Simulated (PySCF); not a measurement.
Species: C₃H₁₀O₂Si.
Structure used (PBE0-D3(BJ)/def2-SVP), in Å, numbered top down from 1:
```xyz
16
C3H10O2Si angstrom
C      2.392   -0.265   -0.049
C      0.963   -0.542   -0.457
O      0.117    0.427    0.105
Si    -1.509    0.587   -0.223
C     -2.523   -0.754    0.565
O     -2.001    2.023    0.438
H      3.075   -1.016   -0.475
H      2.487   -0.287    1.047
H      2.704    0.730   -0.397
H      0.668   -1.556   -0.121
H      0.878   -0.540   -1.562
H     -1.663    0.582   -1.715
H     -3.596   -0.594    0.379
H     -2.253   -1.744    0.166
H     -2.360   -0.763    1.654
H     -1.480    2.796    0.203
```

Linear response at CAM-B3LYP/def2-SVPD (PySCF, frozen core in the response, non-relativistic).

Static isotropic polarisability: 71.03 au (10.53 Å³), principal values 64.7, 69.2, 79.2 au.

Problem. What is the polarisability at 1064 nm and at the sodium D line?

Solution. 71.54 au at 1064 nm (+0.7 %), 72.72 au at 589.3 nm (+2.4 %). The rise at 589.3 nm is 3.34 times that at 1064 nm; a pure ω² law gives 3.26. The lowest singlet lies at 166 nm, shorter than both wavelengths.

Problem. What is the isotropic C6 coefficient between two such molecules, C6 = (3/π)∫α(iω)² dω?

Solution. 2174 au (Eh·bohr⁶) by a ten-point quadrature over imaginary frequencies, which is 1300 eV·Å⁶ or 125 J·nm⁶/mol.

Problem. Which effective excitation energy ω̄ makes London's formula C6 = (3/4)α²ω̄ exact here?

Solution. ω̄ = 4·C6/(3α²) = 0.575 Eh = 15.6 eV. A one-pole form α(ω) = α/(1 − ω²/ω̄²) fitted to the 1064 nm value gives 13.8 eV.

Problem. The lowest 6 singlets have (eV, f): 7.48, 0.000; 7.72, 0.007; 8.08, 0.012; 8.22, 0.062; 8.52, 0.006; 8.56, 0.013. What share of the static polarisability do they carry in the sum over states α = Σ f/ω²?

Solution. 1.09 au, 1.5 % of α; the largest term, 0.68 au, is that of the state at 8.22 eV. Their oscillator strengths add up to 0.10. Higher states carry the rest.

Problem. What molar refraction at the D line follows from R = (4π/3)·N_A·α′, with α′ the polarisability volume?

Solution. α′ = 10.78 Å³ gives R = 27.18 cm³/mol, for isolated, non-vibrating species.

Problem. What three-body coefficient follows from the one-pole estimate C9 = (3/4)·α·C6?

Solution. 116000 au. This is an estimate from the two numbers above, not a computed integral.

Problem. How anisotropic is the static polarisability, by Δα² = ½[(α1 − α2)² + (α2 − α3)² + (α3 − α1)²]?

Solution. Δα = 12.9 au, or 0.18 of the isotropic value.

Time: 37 s wall. Hardware: x86-64 server, one thread, on a shared host. This is the whole response run at CAM-B3LYP/def2-SVPD, SCF included.

One conformer stands for the species.
